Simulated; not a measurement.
# Isomers

Structures of C$_{2}$H$_{5}$BO, closed shell, relaxed at PBE0-D4/def2-TZVP (vibrations not checked; lower isomers may exist, and structures with a doubtful reference or unclear bonds are left out). Program: an electronic-structure code. Basis: def2-TZVPP. Cores are frozen in the correlated methods. B3LYP uses VWN-RPA correlation.

(1) Rank them by CCSD(T) energy, lowest first, and give each one's height above the lowest. Links in brackets join atoms within 1.22 times the sum of their covalent radii (1.1 for two metals). (To be estimated.)
A.
C₂H₅BO ([BH2][O][CH][CH2])
```
9
angstrom
B -0.2207 1.7976 -0.2542
O 0.0927 0.5304 -0.5982
C -0.0030 -0.5066 0.2852
C 0.3080 -1.7418 -0.0636
H -0.1008 2.6283 -1.1027
H -0.5978 2.0369 0.8602
H -0.3502 -0.2296 1.2777
H 0.2216 -2.5406 0.6594
H 0.6501 -1.9745 -1.0640
```
B.
C₂H₅BO ([CH3][CH]1[BH][O]1)
```
9
angstrom
C 0.0797 0.6902 -0.8988
C 0.1014 -0.5342 -0.0387
B -0.4346 -0.6124 1.3737
O 0.8682 -0.3856 1.2532
H -0.6349 0.5462 -1.7140
H -0.2261 1.5754 -0.3380
H 1.0598 0.8859 -1.3433
H 0.4025 -1.4459 -0.5518
H -1.2162 -0.7198 2.2576
```
C.
a complex of C₂H₃B ([BH2][C][CH]) + H₂O
```
9
angstrom
B -0.9506 1.9961 -1.7752
C -0.4098 0.9326 -0.8710
C 0.0311 0.0713 -0.1420
O 1.1218 -2.1662 1.8193
H -1.7355 1.7126 -2.6301
H -0.5989 3.1301 -1.6429
H 0.6264 -2.9762 1.9604
H 0.4169 -0.6911 0.5090
H 1.4805 -1.9299 2.6778
```
D.
C₂H₅BO ([CH3][BH][C][OH])
```
9
angstrom
C -0.9885 0.6389 -0.8646
C 0.9860 -0.3600 0.7260
B -0.0517 -0.4341 -0.1897
O 2.0385 -0.4335 1.4277
H -0.9186 0.5683 -1.9534
H -2.0344 0.4572 -0.6029
H -0.7402 1.6614 -0.5773
H -0.1455 -1.6329 -0.3605
H 1.8410 -0.5222 2.3776
```

(2) Do PBE-D4, r2SCAN-D4, PBE0-D4, B3LYP-D4, wB97M-V, HF, MP2 give the same order? (A judgement: the text doesn't fix the answer.)

No T1 diagnostic of these runs exceeds 0.019.

For scale, one of the runs: CCSD(T)/def2-TZVPP, 194 basis functions, launched by `dft run in.yaml --threads 2 --pin off --events-out ev --progress --plain --max-ram 4352MiB`. The run took 72 s on 2 CPU threads of an Arm Neoverse V1 (shared host), with 2.3 GiB of host memory at its peak.

Answers

(1) By the calculation: A (0.00 kcal/mol), B (6.75 kcal/mol), C (47.43 kcal/mol), D (56.59 kcal/mol). Heights count from the lowest.

(2) The calculation gives: Lowest first: PBE-D4 A < B < D < C; PBE0-D4 A < B < D < C. The others agree with CCSD(T).
